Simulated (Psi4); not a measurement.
cadmium atom (Cd), singlet (core potentials on Cd).

The Psi4 input:
```
memory 2 GB

molecule {
0 1
Cd    0.00000000    0.00000000    0.00000000
}

set {
  basis def2-svpd
  scf_type pk
  puream true
  d_convergence 1e-8
  dft_radial_points 99
  dft_spherical_points 590
}

energy('cam-b3lyp')
print_variables()
```

### Question
What does this run give for the number of basis functions, total energy?

### Answer

- number of basis functions: 34
- total energy: -167.7098 Eh
